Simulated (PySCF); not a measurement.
Geometry (Å), X unknown:
```
atom      x      y      z
  X1   0.00   0.02  -0.65
  P2   0.00  -0.05   2.24
  H3   0.63   0.97   2.99
  H4   0.57  -1.15   2.93
  H5  -1.24  -0.04   2.94
  C6   2.18   0.02  -0.84
  H7   2.46  -0.02  -1.91
  H8   2.63  -0.85  -0.35
  H9   2.62   0.94  -0.41
 C10  -1.09   1.90  -0.80
 H11  -1.19   2.19  -1.86
 H12  -0.56   2.72  -0.29
 H13  -2.10   1.82  -0.37
 C14  -1.08  -1.86  -0.85
 H15  -2.05  -1.83  -0.33
 H16  -0.50  -2.71  -0.45
 H17  -1.29  -2.07  -1.92
```

Total charge 0, multiplicity 1, PBE0-D3(BJ)/def2-SVP geometry.

GIAO shieldings of the other atoms, PBE0, x2c-TZVPall-2c with free s on X and pcSseg-1 elsewhere, two-component X2C with screened spin–orbit coupling, gas phase (PySCF).

```json
{"atoms": "P2", "spin-free (ppm)": "549.5", "with spin–orbit (ppm)": "580.1"}
{"atoms": "C6/C10/C14", "spin-free (ppm)": "195.0", "with spin–orbit (ppm)": "191.7"}
{"atoms": "H3/H4/H5", "spin-free (ppm)": "28.50", "with spin–orbit (ppm)": "28.73"}
{"atoms": "H7/H8/H9/H11/H12/H13/H15/H16/H17", "spin-free (ppm)": "31.52", "with spin–orbit (ppm)": "31.44"}
```

The difference holds spin–orbit coupling and the nuclei's own spin-dependent field terms, which count from fluorine on.

**Question.** What is X, and roughly what is its own shielding with spin–orbit coupling?

**Answer.** X is indium (In); σ = 3393 ppm at X1. The compound is In(PH3)Me3 ([CH3][In]([CH3])([CH3])<-[PH3], C3H12InP).

Timing: of two timed runs behind this (inputs of 17 atoms), the shorter took 2.3 min of wall time and the longer 7 min, on one thread of Arm Neoverse N1. The hosts were shared, so the times are rough.
